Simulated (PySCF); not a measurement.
**Fine-structure interval of Rn⁷⁷⁺ by level of theory**

Rn⁷⁷⁺ [He] 2s2 2p5 [2p1/2^2 2p3/2^3, M_J = 3/2] → Rn⁷⁷⁺ [He] 2s2 2p5 [2p1/2^1 2p3/2^4, M_J = 1/2], as a difference of total energies. All numbers are calculated (PySCF 2.14, the two-component X2C-1e Hamiltonian, in an uncontracted even-tempered set (16 s from 69 bohr⁻², ratio 2.4; 13 p from 90 bohr⁻², ratio 2.4; 5 d from 300 bohr⁻², ratio 2.6; 4 f from 460 bohr⁻², ratio 2.6)). Correlated levels: nothing frozen; the 22 highest virtual spinors dropped. "Screened" scales the spin-orbit matrix elements by Boettger's factors to mimic the two-electron term; Breit and QED terms are absent.

```
                    method  fine-structure interval (cm⁻¹)
 GHF (screened spin-orbit)                        22924000
GMP2 (screened spin-orbit)                        22926000
     GHF (bare spin-orbit)                        23570000
```
